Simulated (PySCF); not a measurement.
Choosing a molecule for a target property.

Each SMILES stands for a single optimised conformer of the isolated species, non-relativistic unless stated. Electronic properties by PySCF.

Dipoles, sizes and rotational constants follow the conformer. The torsions of the flexible species, by atom-mapped SMILES:
- `[CH2:1]=[C:2]([O:3][CH3:4])[C:5](=[O:6])[CH2:7][CH2:8][CH3:9]`: C1–C2–O3–C4 0°, C1–C2–C5–O6 0°, C2–C5–C7–C8 180°, C5–C7–C8–C9 180°
- `[F:1][CH2:2][C:3]([F:4])([F:5])[CH:6]1[CH2:7][CH2:8]1`: F1–C2–C3–F4 -166°, C2–C3–C6–C7 -157°
- `[N:1]#[C:2][C:3]1=[CH:4][SiH2:5][C@:6]1([F:7])[CH2:8][SiH3:9]`: Si5–C6–C8–Si9 78°
- `[CH3:1][CH2:2][c:3]1[cH:4][p:5][cH:6][c:7]([S:8][CH3:9])[p:10]1`: C1–C2–C3–C4 -95°, C6–C7–S8–C9 180°
- `[cH:1]1[cH:2][cH:3][c:4]([SiH:5]2[NH:6][SiH2:7][NH:8]2)[n:9][cH:10]1`: C3–C4–Si5–N6 132°
- `[CH3:1][CH:2]([CH3:3])[CH2:4][CH2:5][CH:6]([CH3:7])[CH3:8]`: C1–C2–C4–C5 -63°, C2–C4–C5–C6 -169°, C4–C5–C6–C7 175°

Task: Wanted: HOMO–LUMO gap below 5 eV (PBE0/pcSseg-1) and dipole moment below 3 D (PBE0/pcSseg-1), at GFN2-xTB geometries. Which candidate meets both?
A. `CCC1=PC(SC)=CP=C1`
B. `c1ccc([SiH]2N[SiH2]N2)nc1`
C. `N#CC1=C[SiH2][C@]1(F)C[SiH3]`
D. `C=C(OC)C(=O)CCC`
E. `FCC(F)(F)C1CC1`
F. `CC(C)CCC(C)C`

Result: A. Computed values:
```
                     species  HOMO–LUMO gap  dipole moment
           CCC1=PC(SC)=CP=C1        4.08 eV         1.95 D
   c1ccc([SiH]2N[SiH2]N2)nc1        5.43 eV         2.63 D
             C=C(OC)C(=O)CCC        5.77 eV         3.43 D
N#CC1=C[SiH2][C@]1(F)C[SiH3]        6.31 eV         4.50 D
                CC(C)CCC(C)C        9.96 eV         0.13 D
              FCC(F)(F)C1CC1       10.33 eV         1.56 D
```

Run times: 6 timed runs behind this (PBE0/pcSseg-1 NMR shielding; inputs of 15 to 26 atoms) took 20 s to 3.4 min of wall time each (median 56 s), on one thread of various Arm Neoverse and Intel Xeon processors (where recorded). Some hosts were shared with other jobs.
